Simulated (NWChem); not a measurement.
```csv
,SMILES,formula,geometry optimised at
A,[F][Al]([OH])[Cl],AlHOClF,PBE0/def2-SVP
B,[NH2][Cd][SiH3],CdSiNH5,PBE0/def2-SVP
C,[Cl][Be][GeH3],BeGeH3Cl,PBE0/def2-SVP
D,[NH2][In]([NH2])[OH],InN2H5O,PBE0/def2-SVP
```

Q: Rank by dipole moment, lowest first, as NWChem gives it at MN15-L/def2-SVP; def2 core potentials past Kr. Flexible species stand in one conformer each, which need not be the lowest.

A: C (0.21 D), B (1.21 D), A (2.02 D), D (2.69 D)
